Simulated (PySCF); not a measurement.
tellurium atom (Te), triplet (core potentials on Te); M062X/def2-SV(P) (PySCF).

A correct input:

Input for PySCF:
```python
from pyscf import gto, scf, dft

mol = gto.Mole()
mol.atom = '''
    Te    0.000000    0.000000    0.000000
'''
mol.basis = 'def2-sv(p)'
mol.ecp = {'Te': 'def2-sv(p)'}
mol.charge = 0
mol.spin = 2
mol.verbose = 3
mol.build()

mf = dft.UKS(mol)
mf.xc = 'm062x'
mf.kernel()
```

It converges to -267.91251 Eh.

Edit:
```diff
 mol.basis = 'def2-sv(p)'
-mol.ecp = {'Te': 'def2-sv(p)'}
 mol.charge = 0
```

Problem. What does the program do after this edit?

Solution. The core potential that belongs to the basis was left out. The run stops with an error: `RuntimeError: Failed to assign mo_occ. nelec (27, 25) > Nmo (26)`.

Edit:
```diff
 mf = dft.UKS(mol)
-mf.xc = 'm062x'
+mf0 = mf
+mf = mf0.density_fit(auxbasis='def2-universal-jkfit')
+mf0.xc = 'm062x'
 mf.kernel()
```

Problem. Predict the outcome of the edited job.

Solution. xc was set on the first object after density_fit() had made a second one. The object that is run therefore keeps PySCF's default functional, LDA,VWN, instead of M062X. With LDA this atom's three beta 5p levels, which share one electron, are nearly degenerate, and the run doesn't converge in 50 cycles: `SCF not converged.`.

Edit:
```diff
 mol.charge = 0
-mol.spin = 2
+mol.spin = 4
 mol.build()
```

Problem. What happens when this is run?

Solution. The spin was typed as 4, which also fits the even electron count but gives another state, an excited quintet. The run ends without an error, but with the wrong result: -267.57939 Eh against -267.91251 Eh for the correct input (209.0 kcal/mol). Signs: electrons (alpha, beta) 14, 10 in place of 13, 11; <S^2> 6.00 in place of 2.01.
